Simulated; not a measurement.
Consider the formal exchange of groups at a B–C bond: `C#CB(C)C` + `CCl` → `C#CB(C)CCl` + CH₄.

Computed with an electronic-structure code on PBE0-D4/def2-TZVP structures; ΔE is electronic, products minus reactants. CCSD(T)/CBS adds triple-zeta CCSD(T) − MP2 to the extrapolated MP2 energy (def2 sets, frozen cores). This one scheme is used for every species. DFT in def2-TZVPP. B3LYP here is the variant with VWN-RPA as its local correlation; programs differ in this. One conformer a species, not always the lowest.

Is it downhill or uphill in electronic energy at CCSD(T)/CBS, and by how much? (An estimate is asked.)

The program gave: Downhill: ΔE = -1.0 kcal/mol.

What do these levels give: B3LYP-D4, B2PLYP, CCSD/def2-TZVPP, HF/def2-QZVPP, HF/CBS(def2), MP2/CBS(def2)? (Estimate.)

The calculation gave: B3LYP-D4 -1.3, B2PLYP -0.7, CCSD/def2-TZVPP -0.8, HF/def2-QZVPP 1.6, HF/CBS(def2) 1.6, MP2/CBS(def2) -1.5 kcal/mol.

Largest T1 diagnostic among the species: 0.012.

The D4 term adds −1.4 kcal/mol with B3LYP and −0.8 kcal/mol with PBE0; it sums over pairs of atoms, weighted by their polarisabilities, and B3LYP, whose exchange is more repulsive, gets the larger term. In def2-TZVPP, CCSD(T) changes the Hartree–Fock value by −2.8 kcal/mol (the triples alone add −0.7 kcal/mol) and MP2 changes it by −3.4 kcal/mol.

Wall times of runs on species here (5 to 12 atoms): PBE0-D4/def2-TZVPP single point (4 runs), 0.25 to 4.1 s each; CCSD(T)/def2-TZVPP single point (4 runs), 0.55 s to 4.9 min each. They ran on 2 to 4 threads of Arm Neoverse V1 (where recorded). Some hosts were shared, and the program was a development build.
